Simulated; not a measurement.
Values are calculated unless marked as measured or tabulated.
Task: All-electron atom: neutral meitnerium in [Rn] 5f14 6d6 7s2 7d1 (a chosen configuration; the ground configuration is not known). Level of theory: Dirac Kohn-Sham, PBE, spin-unpolarised, spherical densities, finite nucleus; open shells fill j = l - 1/2 first; Fermi nuclear charge, rms radius 6.02 fm (estimated from 0.836 A^(1/3) + 0.57 fm) (a radial shooting solver on a logarithmic mesh with Libxc functionals).

Spin-orbit splittings of the eigenvalues, e(l+1/2) - e(l-1/2), with zeta = 2 splitting/(2l+1) and mean radii in bohr:

shell  occ.  splitting (eV)  zeta (eV)  <r> j=l-1/2  <r> j=l+1/2
2p        6            9296       6197      0.03319      0.04605
3p        6            2233       1489       0.1038       0.1267
3d       10           394.8      157.9       0.1082       0.1145
4p        6           628.9      419.3       0.2364       0.2786
4d       10           104.5      41.82       0.2703       0.2818
4f       14           30.39      8.683       0.2615       0.2669
5p        6               ?          ?       0.4885       0.5731
5d       10           25.24      10.10       0.6109       0.6372
5f       14           4.913      1.404       0.7678       0.7873
6p        6           33.50      22.34        1.080        1.325
6d        6           2.387     0.9548        1.814        1.953
7p        0           2.802      1.868        3.150        4.170
7d        1         0.02889    0.01156        10.24        10.54

Estimate the 5p splitting.

Result: 175.6 eV (zeta = 117.1 eV).

The calculation behind this needed 0.24 s on one thread (processor not recorded).
